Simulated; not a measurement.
Fractional charge and spin in the 7s shell of tennessine: the spin-up occupation runs from 0 to 1 and the spin-down occupation from 0 to 1; the fullest corner is Ts, [Rn] 5f14 6d10 7p(up 2.5, down 2.5) 7s(up 1, down 1). All-electron calculation, scalar-relativistic Kohn-Sham, r2SCAN, spin-polarised, spherical densities, finite nucleus; meta-GGA in the generalised Kohn-Sham scheme; Fermi nuclear charge, rms radius of each element as measured or else 0.836 A^(1/3) + 0.57 fm. Program: a radial shooting solver on a logarithmic mesh with Libxc functionals. Energy (eV) above the fullest corner. The planes named below are the two flat planes that join the four corners, with an edge along up + down = one added electron.

down \ up,0,0.25,0.5,0.75,1
0,69.820,58.861,48.506,38.749,29.585
0.25,58.861,48.605,38.942,29.865,21.368
0.5,48.506,38.942,29.959,21.550,13.706
0.75,38.749,29.865,21.550,13.795,6.588
1,29.585,21.368,13.706,6.588,0.000

Corners above the fullest one (they belong to Ts+ and the next ion): (up 1, down 0) 29.585 eV, (up 0, down 1) 29.585 eV, (up 0, down 0) 69.820 eV. With half an added electron in each spin the energy lies 0.374 eV from the planes, and with half an added electron in spin up alone -1.197 eV. The planes are only a guide here: the flat-plane condition holds for ground states with one frontier orbital, while this shell lies below other occupied shells, so the corners above the fullest one are inner-hole states and not the ground states of those ions.

Cost: 15 timed runs behind this took 0.23 to 0.29 s of wall time each (median 0.27 s), on one thread (processor not recorded).
